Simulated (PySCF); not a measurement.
ClF2H3Si2. Atoms are numbered in the order given.

```xyz
8

F     -1.3122    -0.3762    -1.3042
Si    -0.3682    -0.1338     0.0000
F     -1.3122    -0.3762     1.3042
Si     0.5548     2.0103     0.0000
Cl     1.1023    -1.5796     0.0000
H      1.4035     2.1568     1.2302
H      1.4035     2.1568    -1.2302
H     -0.5399     3.0388     0.0000
```

Coordinates come from a PBE-D3(BJ)/def2-SVP optimisation.

The numbers are results of ωB97X/def2-TZVP run with PySCF, not measurements.

ESP charges are fitted to the potential on shells at 1.4 to 2.0 van der Waals radii. Atomic charges (e):

```csv
atom,Mulliken,IAO,ESP fit,meta-Löwdin
F1,-0.30,-0.53,-0.20,-0.49
Si2,0.77,1.35,0.45,1.24
F3,-0.30,-0.53,-0.20,-0.49
Si4,0.04,0.31,0.07,0.22
Cl5,-0.20,-0.31,-0.11,-0.28
H6,0.00,-0.10,-0.01,-0.06
H7,0.00,-0.10,-0.01,-0.06
H8,0.00,-0.10,0.01,-0.06
```

Computed Mayer and Wiberg (Löwdin basis) orders of the bonds:
| bond | Mayer | Wiberg |
|---|---|---|
| F1–Si2 | 1.11 | 1.70 |
| Si2–F3 | 1.11 | 1.70 |
| Si2–Si4 | 0.93 | 1.09 |
| Si2–Cl5 | 1.20 | 1.83 |
| Si4–H6 | 0.95 | 0.96 |
| Si4–H7 | 0.95 | 0.96 |
| Si4–H8 | 0.95 | 0.96 |
